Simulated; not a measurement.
Correlation energies from several functionals, in hartree. Species: Zn2+ [Ar] 3d10; Bh [Rn] 5f14 6d5 7s2; Yb+ [Xe] 4f14 6s1. Calculated with a radial shooting solver on a logarithmic mesh with Libxc functionals: non-relativistic Kohn-Sham, exchange-only B88, spin-polarised, spherical densities, point nucleus. Every spin shell is full or empty, so the densities are truly spherical. Functionals are evaluated on that one density, not self-consistently.

functional     Zn2+       Bh      Yb+
PW92        -2.5716  -11.538  -7.0690
VWN5        -2.5840  -11.583  -7.0988
PZ          -2.5672  -11.548  -7.0721
PBE         -1.3576  -6.9741  -4.1023
LYP         -1.3721  -5.9032  -3.7073
PW91        -1.4750  -7.4555  -4.4094
AM05        -2.3706  -10.942  -6.6412
OP (B88)    -1.3334  -5.8144  -3.6253
TPSS        -1.3606  -6.9672  -4.1003
revTPSS     -1.3805  -7.0173  -4.1371
SCAN        -1.3639  -7.0471  -4.1671
r2SCAN      -1.3710  -7.0491  -4.1851

Run times: 3 timed runs behind this needed 0.26 to 0.58 s of wall time each, on one thread (processor not recorded).
